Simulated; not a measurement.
Species: Ga II. Configuration: [Ar] 3d10 4s2.

Method: scalar-relativistic Kohn-Sham, PBE, spin-unpolarised, spherical densities, finite nucleus; Fermi nuclear charge, rms radius 3.9973 fm; computed with a radial shooting solver on a logarithmic mesh with Libxc functionals.

Energy parts (hartree):
| part | energy |
|---|---|
| total | -1943.71818 |
| kinetic | 1976.76304 |
| electron-nucleus | -4675.11897 |
| Hartree | 829.92501 |
| exchange-correlation | -75.28725 |

Orbitals (lengths in bohr, moments of r in powers of bohr; r(max) is where P^2 peaks):
orbital  occ.  eigenvalue (hartree)   r(max)
1s          2             -376.2464  0.03178
2s          2             -46.69304   0.1824
2p          6             -40.68576   0.1464
3s          2              -5.74778   0.5645
3p          6              -3.93747   0.5669
3d         10              -1.00776   0.5335
4s          2              -0.60019    1.849
4p          0              -0.33324    2.314

The highest occupied level is 4s at -16.332 eV. For comparison, the ionisation energy in NIST's Atomic Spectra Database is 20.515 eV (measured). In exact Kohn-Sham theory the highest level is minus the ionisation energy, but local and semilocal functionals leave it too shallow, through self-interaction and a potential that decays too fast; potentials with the right tail come closer. The density falls to 0.001 e/bohr^3 at r = 3.74 bohr. The electron density at the nucleus is 2.856e+04 e/bohr^3 (large components only).

The calculation behind this took 0.13 s (wall time) on one thread (processor not recorded).
